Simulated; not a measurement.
System: CHBr$_{2}$F, charge 0, singlet. CHBr2F (SMILES FC(Br)Br).
B3LYP-D3(BJ)/def2-TZVP minimum from the program:
```xyz
5

F     -0.0633     1.7759    -0.5915
C     -0.0381     0.7468     0.2759
Br     1.6286    -0.2389     0.0694
Br    -1.6036    -0.3777    -0.0016
H     -0.0764     1.1167     1.2938
```

Wanted: atomisation energy (electronic, to ground-state atoms), in kcal/mol. UHF or UKS for unpaired electrons; spin-orbit terms are left out. Cores are frozen in correlated methods (noble-gas shells, and filled d and f shells in the p block). No relativity. CBS(X,Y): correlation extrapolated as X^-3, Hartree-Fock from the larger set (Q,5: extrapolated as (X+1)exp(-9√X)). A bracket is a step between two methods taken in the basis named. Double hybrids freeze cores in their MP2 part. Where a partner has so few electrons that a lower coupled-cluster level is exact, that level stands in. Spin-orbit terms, left out, reach several kcal/mol for Br and I, and more for heavier atoms.

CCSD(T)/CBS(cc-pVQZ,cc-pV5Z) + [CCSDT(Q) - CCSD(T)]/cc-pVDZ gives 352.6 kcal/mol.

What does PBE/def2-TZVPD give here, and how do the other levels compare?

PBE gives 370.6 kcal/mol, 18.0 kcal/mol above it. Differences of the others: r2SCAN/def2-TZVPD 5.2; PBE0/def2-TZVPD 2.5; wB97M-V/def2-TZVPD -1.5; B2PLYP/def2-TZVPD -7.1; CCSD(T)/CBS(cc-pVQZ,cc-pV5Z) -0.6 kcal/mol. Nearer than PBE: r2SCAN/def2-TZVPD, PBE0/def2-TZVPD, wB97M-V/def2-TZVPD, B2PLYP/def2-TZVPD, CCSD(T)/CBS(cc-pVQZ,cc-pV5Z).
